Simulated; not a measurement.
CH6SSeSi can be A, `C[SiH](S)[SeH]`, or B, `SC[SiH2][SeH]`.

Calculated with an electronic-structure code (gas phase, PBE0-D4/def2-TZVP geometries, no zero-point term in ΔE). CCSD(T)/CBS is the MP2 limit (def2-TZVPP, def2-QZVPP) plus CCSD(T) − MP2 in def2-TZVPP, frozen cores. Functionals use def2-TZVPP. B3LYP here is the variant with VWN-RPA as its local correlation; programs differ in this. For Se outer-core shells are correlated without core-valence functions, which leaves a few kJ/mol of doubt a bond. Scalar relativity is left out up to krypton. One conformer a species, not always the lowest.

A:

Z-matrix (Å, degrees):
```
C
Si 1 1.862
H 1 1.092 2 109.9
H 1 1.092 2 110.7 3 -120.1
H 1 1.094 2 110.5 3 119.7
S 2 2.140 1 110.8 3 178.9
Se 2 2.275 1 113.5 3 58.9
H 2 1.486 1 110.6 3 -56.7
H 6 1.346 2 94.5 1 42.2
H 7 1.470 2 92.8 1 60.1
```

B:

```xyz
10

S    -1.2947    1.4601   -0.5964
C    -0.2879   -0.0128   -0.8846
Si    0.9992   -0.2189    0.4693
Se    0.1223   -0.0589    2.5626
H    -1.8151    1.5503   -1.8321
H     0.2648    0.0827   -1.8239
H    -0.9108   -0.9089   -0.9419
H     1.6623   -1.5329    0.2640
H     1.9968    0.8762    0.4057
H    -0.7369   -1.2369    2.3772
```

Q: Which is lower in electronic energy at CCSD(T)/CBS, and by how much? (An estimate is asked.)

A: the program gave: A, by 126.6 kJ/mol.

Q: Give E(B) − E(A) in kJ/mol with r2SCAN-D4, CCSD(T)/def2-TZVPP, B3LYP, CCSD/def2-TZVPP, ωB97M-V, HF/def2-TZVPP, PBE-D4. (Estimate.)

A: the program gave: r2SCAN-D4 131.7, CCSD(T)/def2-TZVPP 124.8, B3LYP 124.9, CCSD/def2-TZVPP 124.7, ωB97M-V 126.6, HF/def2-TZVPP 124.8, PBE-D4 126.2. None reverses the order clearly.

Largest T1 diagnostic: 0.010.

Wall-clock times of runs on species here (10 atoms): PBE-D4/def2-TZVPP single point (2 runs), 2.9 to 3 s each; r2SCAN-D4/def2-TZVPP single point (2 runs), 6.5 s each; B97M-V/def2-TZVPP single point, 11 s; MP2/def2-QZVPP single point (2 runs), 27 s each; PBE0-D4/def2-TZVP relaxation (2 runs), 40 to 41 s each; PBE0-D4/def2-TZVP vibrational analysis, 3.1 min. They ran on 4 threads of Arm Neoverse V1 (where recorded). Some hosts were shared, and the program was a development build.
